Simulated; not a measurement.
MgN-, multiplicity 3 (lowest of 2S+1 = 1, 3, 5 at CCSD(T)/def2-TZVPP on PBE0 minima; our sources give no spin for the ground state, which may be another), most abundant isotopes (14.0031 and 23.9850 u). Constants from fifth-degree fits in 1/R to seven points on the lowest solution found at each level (the orbital symmetry wasn't identified, and the much shorter PBE bond suggests that the two rows are different triplet states, so their difference doesn't measure PBE's accuracy); no spin–orbit coupling, no relativity up to Kr; ω_e x_e and α_e move by some per cent with the fit.

Correlated levels freeze the inner cores; with def2 sets outer-core shells near the valence are correlated too.

Codes used: unnamed code (Gaussian orbitals).

```tsv
level	r_e (Å)	ω_e (cm⁻¹)	ω_e x_e (cm⁻¹)	α_e (cm⁻¹)
PBE/def2-TZVPP	1.9793	551.7	5.78	0.00624
CCSD(T)/def2-QZVPP	2.1007	457.5	5.05	0.00624
```

Q: Derive the rotational constants, the centrifugal constant, the fundamental, the zero-point energy and the force constant.

A: 
μ = 8.84130 u.
- PBE/def2-TZVPP: B_e = 16.8576/(μ r_e²) = 0.48671 cm⁻¹; B₀ = B_e − α_e/2 = 0.48359 cm⁻¹; D = 4B_e³/ω_e² = 1.52e-06 cm⁻¹; fundamental ω_e − 2ω_e x_e = 540 cm⁻¹; zero-point energy ω_e/2 − ω_e x_e/4 = 274 cm⁻¹; k = μ(2πcω_e)² = 159 N/m
- CCSD(T)/def2-QZVPP: B_e = 16.8576/(μ r_e²) = 0.43205 cm⁻¹; B₀ = B_e − α_e/2 = 0.42893 cm⁻¹; D = 4B_e³/ω_e² = 1.54e-06 cm⁻¹; fundamental ω_e − 2ω_e x_e = 447 cm⁻¹; zero-point energy ω_e/2 − ω_e x_e/4 = 227 cm⁻¹; k = μ(2πcω_e)² = 109 N/m

The program is a code for electronic structure.
